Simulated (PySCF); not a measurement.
These 3 structures share the formula C3H11NOSi. The calculation used PBE0-D3(BJ)/def2-SVP geometry optimisation, gas phase (PySCF). One conformer each; no zero-point energy, no entropy. No frequencies were run at this level. Point groups hold within 0.08 Å.

Question: Order them by energy at this level, lowest first, and give relative energies in kJ/mol.
A. `[CH3:1][N:2]([CH3:3])[Si@H:4]([CH3:5])[OH:6]` with C1–N2–Si4–C5 -20°, N2–Si4–O6–H 51°
B. `[CH3:1][CH:2]([CH3:3])[O:4][SiH2:5][NH2:6]` with C1–C2–O4–Si5 -97°, C2–O4–Si5–N6 -138°, O4–Si5–N6–H -84° and 60°
C. `[CH3:1][O:2][SiH2:3][N:4]([CH3:5])[CH3:6]` with C1–O2–Si3–N4 -176°, O2–Si3–N4–C5 -84°

Answer: A (0.0), B (10.7), C (89.5).

As drawn, the lowest has an O–H bond and an Si–C bond, which the highest lacks.

```csv
SMILES,E (Eh),E rel (kJ/mol),dipole (D),point group,"A, B, C (MHz)"
CN(C)[Si@H](C)O,-539.79589,0.0,2.06,C1,"3617, 2325, 1573"
CC(C)O[SiH2]N,-539.79183,10.7,0.94,C1,"5874, 1435, 1234"
CO[SiH2]N(C)C,-539.76181,89.5,0.11,near Cs,"5722, 1486, 1393"
```

How do the relative energies change in single points at PBE0/pcSseg-1 (no added dispersion term) on the same geometries?

| SMILES | PBE0-D3(BJ)/def2-SVP (kJ/mol) | PBE0/pcSseg-1 (kJ/mol) | shift |
| --- | --- | --- | --- |
| CN(C)[Si@H](C)O | 0.0 | 0.0 | 0.0 |
| CC(C)O[SiH2]N | 10.7 | 9.8 | -0.9 |
| CO[SiH2]N(C)C | 89.5 | 92.8 | +3.3 |

Each column counts from its own lowest isomer. The order is unchanged; the largest shift is 3.3 kJ/mol.

As an exercise, what shares would exp(−E/RT) give at 2000 K from these electronic energies alone (no entropy, no degeneracies)?

RT = 16.629 kJ/mol: CN(C)[Si@H](C)O 65.3 %, CC(C)O[SiH2]N 34.4 %, CO[SiH2]N(C)C 0.3 %.

Wall times with 17 atoms in the input: PBE0/pcSseg-1 NMR shielding (3 runs), 18 to 35 s each; PBE0-D3(BJ)/def2-SVP geometry optimisation (3 runs), 90 s to 5.9 min each. They ran on one thread of Arm Neoverse N1 (where recorded). The times give a sense of scale, and aren't a controlled comparison. Some hosts were shared with other jobs, which can slow a run.
